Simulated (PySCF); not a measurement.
Al(H)2(Me)(AsH3) (CH₈AlAs), SMILES [AsH3].[CH3][AlH2] (of its parts, which are bonded in the computed structure), neutral, multiplicity 1. Atoms are numbered in the order given.

```xyz
11

Al     0.7903    -1.3660     0.0000
H      1.6133    -1.2469     1.3687
H      1.6133    -1.2469    -1.3687
C     -0.9472    -2.3058     0.0000
H     -0.7904    -3.3995     0.0000
H     -1.5555    -2.0766    -0.8921
H     -1.5555    -2.0766     0.8921
As    -0.0880     1.0985     0.0000
H     -0.9556     1.5766     1.1346
H     -0.9556     1.5766    -1.1346
H      0.8978     2.2363     0.0000
```

The structure is a stationary point at ωB97X-D3(BJ)/def2-SVP. The structure was generated by enumeration; whether it is a known compound was not checked.

Two levels are set side by side: PBE/pcSseg-1 (PySCF) and KT2/pcSseg-1 (PySCF). GIAO shifts against AsH3 (⁷⁵As), TMS (¹H), TMS (¹³C) at the same level; non-relativistic, no solvent, atoms listed together averaged. Differences are taken from unrounded values.

| quantity | KT2 |
|---|---|
| δ(¹H) of H2, H3 (ppm) | 4.64 |
| δ(¹³C) of C4 (ppm) | -11.5 |
| δ(⁷⁵As) of As8 (ppm) | 134.0 |

Task: What does PBE give, and how far is it from KT2? (An estimate is asked for; the answer gives what the named calculation found.)

Result: 
```csv
quantity,PBE,PBE minus KT2
"δ(¹H) of H2, H3 (ppm)",4.65,0.01
δ(¹³C) of C4 (ppm),-12.0,-0.5
δ(⁷⁵As) of As8 (ppm),140.2,6.1
```

Rough cost on one machine, each run with all the roots and properties that it gave: KT2 against PBE within a factor of 2.
